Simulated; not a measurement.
PBE exchange is replaced step by step with exact exchange (0 % is PBE, 25 % PBE0; no dispersion term), basis def2-SVP. System: MoCp(NO)2(CN) (C₆H₅MoN₃O₂). The state is a singlet with charge 0. Geometry: PBE-D4/def2-SVP, each spin state at its own.

Left out: 50 %, where a state is spin-contaminated, unstable or flagged.

Geometry of the singlet:

```xyz
17

Mo    0.033   -0.742   -0.216
C    -0.828    0.974    1.198
C    -0.876    1.481   -0.137
C     0.459    1.565   -0.637
C     1.347    1.113    0.400
C     0.553    0.748    1.533
H    -1.692    0.793    1.849
H    -1.787    1.724   -0.697
H     0.752    1.916   -1.635
H     2.441    1.069    0.338
H     0.930    0.374    2.493
N    -0.225   -2.239    0.815
O    -0.346   -3.124    1.578
N     1.269   -1.557   -1.301
O     2.146   -1.986   -1.955
C    -1.613   -1.016   -1.465
N    -2.563   -1.094   -2.161
```

In the def2 sets Mo takes a core potential; there is no spin–orbit coupling. The restricted singlet is unstable towards broken spin symmetry in Hartree–Fock (as tested in another run); at PBE with 5 % exact exchange/def2-SVP, PBE with 10 % exact exchange/def2-SVP, PBE with 15 % exact exchange/def2-SVP, PBE with 35 % exact exchange/def2-SVP this wasn't settled. At PBE with 35 % exact exchange/def2-SVP the charge 0 triplet is spin-contaminated (final ⟨S²⟩ up to 2.27, 2.00 for a pure state).

| exact exchange (%) | HOMO (eV) | LUMO (eV) | gap (eV) | triplet − singlet (kJ/mol) |
| --- | --- | --- | --- | --- |
| 5 | -6.07 | -4.12 | 1.95 | 139.5 |
| 10 | -6.31 | -3.98 | 2.33 | 137.1 |
| 15 | -6.54 | -3.83 | 2.71 | 134.0 |
| 35 | -7.49 | -3.22 | 4.28 | 112.6 |

Time and hardware: 8 timed runs behind this (inputs of 17 atoms) took 9 to 49 s of wall time each (median 14 s), on 2 threads of AMD EPYC 7R13. Launch command: `dft run in.yaml --threads 2 --pin off --events-out ev --progress --plain --max-ram 22528MiB --backend cpu`. The hosts were shared, and the program was a development build.
